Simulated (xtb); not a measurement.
xtb input (GFN1-xTB):

```bash
xtb mol.xyz --gfn 1 --sp --chrg 0 --uhf 1
```
mol.xyz:
```
3

Au    -0.23543893    -0.23089208    -0.20701558
O      1.72881556     1.35808963     1.44146641
C      0.79485855     1.22929287     0.80374993
```

Output:

```
-----------------------------------------------------------
     |                   =====================                   |
     |                           x T B                           |
     |                   =====================                   |
     |                         S. Grimme                         |
     |          Mulliken Center for Theoretical Chemistry        |
     |                    University of Bonn                     |
      -----------------------------------------------------------

   xtb is free software: you can redistribute it and/or modify it under
   the terms of the GNU Lesser General Public License as published by
   the Free Software Foundation, either version 3 of the License, or
   (at your option) any later version.

   xtb is distributed in the hope that it will be useful,
   but WITHOUT ANY WARRANTY; without even the implied warranty of
   MERCHANTABILITY or FITNESS FOR A PARTICULAR PURPOSE.  See the
   GNU Lesser General Public License for more details.

   Cite this work as:
   * C. Bannwarth, E. Caldeweyher, S. Ehlert, A. Hansen, P. Pracht,
     J. Seibert, S. Spicher, S. Grimme, WIREs Comput. Mol. Sci., 2020, 11,
     e01493. DOI: 10.1002/wcms.1493

   for GFN2-xTB:
   * C. Bannwarth, S. Ehlert and S. Grimme., J. Chem. Theory Comput., 2019,
     15, 1652-1671. DOI: 10.1021/acs.jctc.8b01176
   for GFN1-xTB:
   * S. Grimme, C. Bannwarth, P. Shushkov, J. Chem. Theory Comput., 2017,
     13, 1989-2009. DOI: 10.1021/acs.jctc.7b00118
   for GFN0-xTB:
   * P. Pracht, E. Caldeweyher, S. Ehlert, S. Grimme, ChemRxiv, 2019, preprint.
     DOI: 10.26434/chemrxiv.8326202.v1
   for GFN-FF:
   * S. Spicher and S. Grimme, Angew. Chem. Int. Ed., 2020, 59, 15665-15673.
     DOI: 10.1002/anie.202004239

   for ALPB and GBSA implicit solvation:
   * S. Ehlert, M. Stahn, S. Spicher, S. Grimme, J. Chem. Theory Comput.,
     2021, 17, 4250-4261. DOI: 10.1021/acs.jctc.1c00471

   for ddCOSMO and CPCM-X implicit solvation:
   * M. Stahn, S. Ehlert, S. Grimme, J. Phys. Chem. A,
     2023, XX, XXXX-XXXX. DOI: 10.1021/acs.jpca.3c04382

   for DFT-D4:
   * E. Caldeweyher, C. Bannwarth and S. Grimme, J. Chem. Phys., 2017,
     147, 034112. DOI: 10.1063/1.4993215
   * E. Caldeweyher, S. Ehlert, A. Hansen, H. Neugebauer, S. Spicher,
     C. Bannwarth and S. Grimme, J. Chem. Phys., 2019, 150, 154122.
     DOI: 10.1063/1.5090222
   * E. Caldeweyher, J.-M. Mewes, S. Ehlert and S. Grimme, Phys. Chem. Chem. Phys.
     2020, 22, 8499-8512. DOI: 10.1039/D0CP00502A

   for sTDA-xTB:
   * S. Grimme and C. Bannwarth, J. Chem. Phys., 2016, 145, 054103.
     DOI: 10.1063/1.4959605

   in the mass-spec context:
   * V. Asgeirsson, C. Bauer and S. Grimme, Chem. Sci., 2017, 8, 4879.
     DOI: 10.1039/c7sc00601b
   * J. Koopman and S. Grimme, ACS Omega 2019, 4, 12, 15120-15133.
     DOI: 10.1021/acsomega.9b02011

   for metadynamics refer to:
   * S. Grimme, J. Chem. Theory Comput., 2019, 155, 2847-2862
     DOI: 10.1021/acs.jctc.9b00143

   for SPH calculations refer to:
   * S. Spicher and S. Grimme, J. Chem. Theory Comput., 2021, 17, 1701-1714
     DOI: 10.1021/acs.jctc.0c01306

   for ONIOM refer to:
   * C. Plett, A. Katbashev, S. Ehlert, S. Grimme, M. Bursch,
     Phys. Chem. Chem. Phys., 2023, 25, 17860-17868. DOI: 10.1039/D3CP02178E

   for DIPRO refer to:
   * J. Kohn, N. Gildemeister, S. Grimme, D. Fazzi, A. Hansen,
     J. Chem. Phys., 2023, just accepted.

   for PTB refer to:
   * S. Grimme, M. Mueller, A. Hansen, J. Chem. Phys., 2023, 158, 124111.
     DOI: 10.1063/5.0137838

   with help from (in alphabetical order)
   P. Atkinson, C. Bannwarth, F. Bohle, G. Brandenburg, E. Caldeweyher
   M. Checinski, S. Dohm, S. Ehlert, S. Ehrlich, I. Gerasimov, C. Hölzer
   A. Katbashev, J. Kohn, J. Koopman, C. Lavigne, S. Lehtola, F. März, M. Müller,
   F. Musil, H. Neugebauer, J. Pisarek, C. Plett, P. Pracht, F. Pultar,
   J. Seibert, P. Shushkov, S. Spicher, M. Stahn, M. Steiner, T. Strunk,
   J. Stückrath, T. Rose, and J. Unsleber

   ID    Z sym.   atoms
    1   79 Au     1
    2    8 O      2
    3    6 C      3

           -------------------------------------------------
          |                Calculation Setup                |
           -------------------------------------------------

           -------------------------------------------------
          |                 G F N 1 - x T B                 |
           -------------------------------------------------

        Reference                      10.1021/acs.jctc.7b00118
      * Hamiltonian:
        H0-scaling (s, p, d)           1.850000    2.250000    2.000000
        zeta-weighting                 0.000000
      * Dispersion:
        s8                             2.400000
        a1                             0.630000
        a2                             5.000000
        s9                             0.000000
      * Repulsion:
        kExp                           1.500000
        rExp                           1.000000
      * Coulomb:
        alpha                          2.000000
        third order                    atomic
        anisotropic                    false
      * Halogen bond correction:
        rad-scale                      1.300000
        damping                        0.440000

          ...................................................
          :                      SETUP                      :
          :.................................................:
          :  # basis functions                  18          :
          :  # atomic orbitals                  17          :
          :  # shells                            7          :
          :  # electrons                        21          :
          :  # halogen bonds                     0          :
          :  max. iterations                   250          :
          :  Hamiltonian                  GFN1-xTB          :
          :  restarted?                      false          :
          :  GBSA solvation                  false          :
          :  PC potential                    false          :
          :  electronic temp.          300.0000000     K    :
          :  accuracy                    1.0000000          :
          :  -> integral cutoff          0.2500000E+02      :
          :  -> integral neglect         0.1000000E-07      :
          :  -> SCF convergence          0.1000000E-05 Eh   :
          :  -> wf. convergence          0.2000000E-04 e    :
          :  Broyden damping             0.4000000          :
          :  net charge                          0          :
          :  unpaired electrons                  1          :
          ...................................................

 iter      E             dE          RMSdq      gap      omega  full diag
   1    -10.7001518 -0.107002E+02  0.979E+00    1.68       0.0  T
   2    -10.7198949 -0.197430E-01  0.666E+00    0.94       1.0  T
   3    -10.7011136  0.187812E-01  0.272E+00    1.91       1.0  T
   4    -10.7339788 -0.328652E-01  0.320E-01    1.31       1.0  T
   5    -10.7344466 -0.467836E-03  0.565E-02    1.39       1.0  T
   6    -10.7344460  0.586829E-06  0.421E-02    1.38       1.4  T
   7    -10.7344515 -0.542875E-05  0.450E-03    1.39      12.8  T
   8    -10.7344515 -0.574786E-07  0.383E-04    1.39     150.7  T
   9    -10.7344515 -0.292893E-09  0.249E-04    1.39     232.3  T
  10    -10.7344515 -0.225658E-09  0.243E-06    1.39   23711.9  T
  11    -10.7344515 -0.710543E-14  0.634E-07    1.39   91028.2  T

   *** convergence criteria satisfied after 11 iterations ***

         #    Occupation            Energy/Eh            Energy/eV
      -------------------------------------------------------------
         1        2.0000           -0.8502991             -23.1378
       ...           ...                  ...                  ...
         5        2.0000           -0.5279990             -14.3676
         6        2.0000           -0.4519546             -12.2983
         7        2.0000           -0.4518416             -12.2952
         8        2.0000           -0.4493487             -12.2274
         9        2.0000           -0.4493474             -12.2274
        10        2.0000           -0.4300378             -11.7019
        11        1.0000           -0.3579285              -9.7397 (HOMO)
        12                         -0.3069722              -8.3531 (LUMO)
        13                         -0.2782744              -7.5722
        14                         -0.2152213              -5.8565
        15                         -0.2029513              -5.5226
        16                          0.0683502               1.8599
        17                          0.9271339              25.2286
      -------------------------------------------------------------
                  HL-Gap            0.0509564 Eh            1.3866 eV
             Fermi-level           -0.3632168 Eh           -9.8836 eV

 SCC (total)                   0 d,  0 h,  0 min,  0.004 sec
 SCC setup                      ...        0 min,  0.000 sec (  3.250%)
 Dispersion                     ...        0 min,  0.000 sec (  1.265%)
 classical contributions        ...        0 min,  0.000 sec (  0.780%)
 integral evaluation            ...        0 min,  0.001 sec ( 22.126%)
 iterations                     ...        0 min,  0.001 sec ( 41.065%)
 molecular gradient             ...        0 min,  0.001 sec ( 26.883%)
 printout                       ...        0 min,  0.000 sec (  4.303%)

         :::::::::::::::::::::::::::::::::::::::::::::::::::::
         ::                     SUMMARY                     ::
         :::::::::::::::::::::::::::::::::::::::::::::::::::::
         :: total energy             -10.662475343294 Eh    ::
         :: gradient norm              0.026102963052 Eh/a0 ::
         :: HOMO-LUMO gap              1.386593934976 eV    ::
         ::.................................................::
         :: SCC energy               -10.734451530297 Eh    ::
         :: -> electrostatic           0.044679624935 Eh    ::
         :: repulsion energy           0.072616734599 Eh    ::
         :: dispersion energy         -0.000640547596 Eh    ::
         :: halogen bond corr.         0.000000000000 Eh    ::
         :: add. restraining           0.000000000000 Eh    ::
         :: total charge               0.000000000000 e     ::
         :::::::::::::::::::::::::::::::::::::::::::::::::::::

           -------------------------------------------------
          |                Property Printout                |
           -------------------------------------------------

    * Orbital Energies and Occupations

         #    Occupation            Energy/Eh            Energy/eV
      -------------------------------------------------------------
         1        2.0000           -0.8502991             -23.1378
         2        2.0000           -0.6750345             -18.3686
         3        2.0000           -0.6410050             -17.4426
         4        2.0000           -0.6406262             -17.4323
         5        2.0000           -0.5279990             -14.3676
         6        2.0000           -0.4519546             -12.2983
         7        2.0000           -0.4518416             -12.2952
         8        2.0000           -0.4493487             -12.2274
         9        2.0000           -0.4493474             -12.2274
        10        2.0000           -0.4300378             -11.7019
        11        1.0000           -0.3579285              -9.7397 (HOMO)
        12                         -0.3069722              -8.3531 (LUMO)
        13                         -0.2782744              -7.5722
        14                         -0.2152213              -5.8565
        15                         -0.2029513              -5.5226
        16                          0.0683502               1.8599
Note: The following floating-point exceptions are signalling: IEEE_DENORMAL
normal termination of xtb
        17                          0.9271339              25.2286
      -------------------------------------------------------------
                  HL-Gap            0.0509564 Eh            1.3866 eV
             Fermi-level           -0.3632168 Eh           -9.8836 eV

  Mulliken/CM5 charges         n(s)   n(p)   n(d)
     1Au    0.00838  0.05823   0.985  0.266  9.741
     2O    -0.30618 -0.35539   1.729  4.577  0.000
     3C     0.29780  0.29716   1.381  2.321  0.000

Wiberg/Mayer (AO) data.
largest (>0.10) Wiberg bond orders for each atom

 ---------------------------------------------------------------------------
     #   Z sym  total        # sym  WBO       # sym  WBO       # sym  WBO
 ---------------------------------------------------------------------------
     1  79 Au   1.154 --     3 C    0.983     2 O    0.170
     2   8 O    2.388 --     3 C    2.217     1 Au   0.170
     3   6 C    3.201 --     2 O    2.217     1 Au   0.983
 ---------------------------------------------------------------------------

Topologies differ in total number of bonds
Writing topology from bond orders to xtbtopo.mol

 dipole moment from electron density (au)
     X       Y       Z
  -0.4848  -0.1254  -0.3447  total (Debye):    1.545

           -------------------------------------------------
          | TOTAL ENERGY              -10.662475343294 Eh   |
          | GRADIENT NORM               0.026102963052 Eh/α |
          | HOMO-LUMO GAP               1.386593934976 eV   |
           -------------------------------------------------

------------------------------------------------------------------------
------------------------------------------------------------------------
 total:
 SCF:
```
